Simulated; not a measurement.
Values are calculated unless marked as measured or tabulated.
Fl, configuration [Rn] 5f14 6d10 7s2 7p2 (a chosen configuration; the ground configuration is not known). Level of theory: scalar-relativistic Kohn-Sham, BLYP, spin-polarised, spherical densities, finite nucleus; open shells are filled with parallel spins first (spin-orbit coupling, left out, can overturn this in heavy ions); Fermi nuclear charge, rms radius 6.1 fm (estimated from 0.836 A^(1/3) + 0.57 fm) (a radial shooting solver on a logarithmic mesh with Libxc functionals).

X-ray form factor f0, the Fourier transform of the density (f0(0) = 114):

| sin(theta)/lambda (1/angstrom) | f0 (electrons) |
|---|---|
| 0.05 | 112.372 |
| 0.1 | 108.320 |
| 0.15 | 103.177 |
| 0.2 | 97.724 |
| 0.25 | 92.333 |
| 0.3 | 87.201 |
| 0.4 | 78.018 |
| 0.5 | 70.279 |
| 0.6 | 63.742 |
| 0.8 | 53.353 |
| 1 | 45.585 |
| 1.25 | 38.498 |
| 1.5 | 33.314 |
| 2 | 25.568 |

The run behind this needed 0.37 s (wall time) on one thread (processor not recorded).
